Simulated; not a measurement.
Reaction (formal exchange of groups at the Si–C bond): `C[SiH2]C(F)BF` + `FCS` → `C[SiH2]C(F)S` + `FBCF`

Computed with an electronic-structure code on PBE0-D4/def2-TZVP structures; ΔE is electronic, products minus reactants. CCSD(T)/CBS is the MP2 limit (def2-TZVPP, def2-QZVPP) plus CCSD(T) − MP2 in def2-TZVPP, frozen cores. DFT in def2-TZVPP. Each species was taken in one conformer, which may not be the lowest.

| level | ΔE (kJ/mol) |
| --- | --- |
| ωB97X-V | 7.7 |
| PBE0 | 8.6 |

What does CCSD(T)/CBS give? (Estimate.)

Computed: +6.0 kJ/mol. The listed levels differ from it by 1.7, 2.6 kJ/mol.

Largest T1 diagnostic among the species: 0.012.

In def2-TZVPP, CCSD(T) changes the Hartree–Fock value by −3.3 kJ/mol (the triples alone add −0.7 kJ/mol) and MP2 changes it by −4.8 kJ/mol.

CCSD(T)/CBS has its own doubt, a few kJ/mol and more with outer-core shells, so smaller differences from it don't rank the levels.

Wall-clock times of runs on species here: PBE0-D4/def2-TZVP vibrational analysis (3 runs), 38 s to 3.7 min each. They ran on 2 to 4 threads of Arm Neoverse V1 (where recorded). Some shared hosts; development build.
